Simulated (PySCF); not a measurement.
ClLi (SMILES [Li][Cl]), singlet, at a GFN2-xTB geometry (such geometries of metal compounds can be far from the true shape).

The PySCF input:
```python
from pyscf import gto, scf, dft

mol = gto.Mole()
mol.atom = '''
    Li   -0.000000   -0.000000   -1.663114
    Cl    0.000000    0.000000    0.293491
'''
mol.basis = 'cc-pvdz'
mol.charge = 0
mol.spin = 0
mol.verbose = 4
mol.build()

mf = dft.RKS(mol)
mf.xc = 'b3lyp'
mf = mf.density_fit(auxbasis='def2-universal-jkfit')
mf.kernel()
```

Task: What is the computed dipole moment (PySCF with DF-B3LYP/cc-pVDZ)?

Result: 6.54 D

Task: What total energy does DF-B3LYP/cc-pVDZ give?

Result: -467.8179 Eh
